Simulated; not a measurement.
Consider the hydrogenolysis of a C–O bond: `NC#C[O][GeH3]` + H₂ → `C#CN` + `[OH][GeH3]`.

Calculated with an electronic-structure code (gas phase, PBE0-D4/def2-TZVP geometries, no zero-point term in ΔE). CBS: MP2 limit from def2 TZ/QZ plus the TZ coupled-cluster correction, frozen cores. This one scheme is used for every species. DFT in def2-TZVPP. B3LYP here is the variant with VWN-RPA as its local correlation; programs differ in this. For Ge outer-core shells are correlated without core-valence functions, which leaves a few kJ/mol of doubt a bond. Scalar relativity is left out up to krypton. Each species was taken in one conformer, which may not be the lowest.

`NC#C[O][GeH3]`:

Cartesian coordinates in Å:
```
N -0.410 2.674 -0.563
C -0.423 1.430 -0.024
C -0.489 0.359 0.516
O -0.571 -0.795 1.111
Ge 0.391 -2.145 0.367
H -0.817 2.735 -1.485
H 0.486 3.137 -0.528
H -0.124 -2.333 -1.065
H 1.865 -1.721 0.396
H 0.092 -3.340 1.276
```

H₂:

Cartesian coordinates in Å:
```
H -0.104 -0.348 0.084
H 0.104 0.348 -0.084
```

`C#CN`:

Cartesian coordinates in Å:
```
C 0.059 -1.435 -0.167
C 0.079 -0.241 -0.028
N 0.167 1.091 0.128
H 0.037 -2.490 -0.290
H -0.165 1.634 -0.654
H -0.177 1.441 1.010
```

`[OH][GeH3]`:

```xyz
6

O    -1.289   -0.261    0.391
Ge    0.406   -0.100   -0.136
H    -1.699    0.585    0.581
H     0.864   -1.540   -0.383
H     1.239    0.575    0.971
H     0.478    0.743   -1.424
```

```tsv
level	ΔE (kJ/mol)
B3LYP-D4	-106.6
B2PLYP	-116.3
SCS-MP2/def2-QZVPP	-120.4
HF/CBS(def2)	-131.3
```

**Question.** What does CCSD(T)/CBS give? (Best estimate.)

**Answer.** The calculation gave: -120.5 kJ/mol. The listed levels differ from it by 13.9, 4.2, 0.1, -10.8 kJ/mol.

Largest T1 diagnostic among the species: 0.013.

In def2-TZVPP, CCSD(T) changes the Hartree–Fock value by +13.4 kJ/mol (the triples alone add +4.6 kJ/mol) and MP2 changes it by +14.3 kJ/mol. From PBE to PBE0 (25 % exact exchange), in def2-TZVPP and without D4, ΔE moves by −7.4 kJ/mol.

CCSD(T)/CBS has its own doubt, a few kJ/mol and more with outer-core shells, so smaller differences from it don't rank the levels.

Wall-clock times of runs on species here (2 to 10 atoms): PBE0-D4/def2-TZVPP single point (4 runs), 0.05 to 2.4 s each on 2 to 4 threads; B3LYP-D4/def2-TZVPP single point (4 runs), 0.1 to 3.6 s each on 2 to 4 threads; CCSD(T)/def2-TZVPP single point (4 runs), 0.1 s to 2.8 min each on 2 to 4 threads; PBE0-D4/def2-TZVP vibrational analysis (3 runs), 0.15 to 15 s each on 2 to 4 threads; MP2/def2-QZVPP single point, 18 s on 4 threads; CCSD(T)/def2-QZVPP single point (3 runs), 0.15 s to 2.9 min each on 2 to 4 threads. They ran on Arm Neoverse V2 or Intel Xeon 6975P-C (where recorded). Some hosts were shared, and the program was a development build.
